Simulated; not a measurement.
The numbers below are computed, except where a source is named.
Fractional charge and spin in the 6p shell of uranium: the spin-up occupation runs from 2 to 3 and the spin-down occupation from 2 to 3; the fullest corner is U3+, [Hg] 5f(up 1.5, down 1.5) 6p(up 3, down 3). Code: a radial shooting solver on a logarithmic mesh with Libxc functionals. Model: scalar-relativistic Kohn-Sham, SCAN, spin-polarised, spherical densities, finite nucleus; meta-GGA in the generalised Kohn-Sham scheme; Fermi nuclear charge, rms radius of each element as measured or else 0.836 A^(1/3) + 0.57 fm. Energy (eV) above the fullest corner. The planes named below are the two flat planes that join the four corners, with an edge along up + down = one added electron.

down \ up,2,2.25,2.5,2.75,3
2,115.254,98.202,81.881,66.248,51.303
2.25,98.202,81.950,66.431,51.593,37.437
2.5,81.881,66.431,51.708,37.665,24.296
2.75,66.248,51.593,37.665,24.414,11.822
3,51.303,37.437,24.296,11.822,0.000

Corners above the fullest one (they belong to U4+ and the next ion): (up 3, down 2) 51.303 eV, (up 2, down 3) 51.303 eV, (up 2, down 2) 115.25 eV. With half an added electron in each spin the energy lies 0.405 eV from the planes, and with half an added electron in spin up alone -1.397 eV. The planes are only a guide here: the flat-plane condition holds for ground states with one frontier orbital, while this shell lies below other occupied shells, so the corners above the fullest one are inner-hole states and not the ground states of those ions.

Timing: 15 timed runs behind this took 0.37 to 0.4 s of wall time each (median 0.4 s), on one thread (processor not recorded).
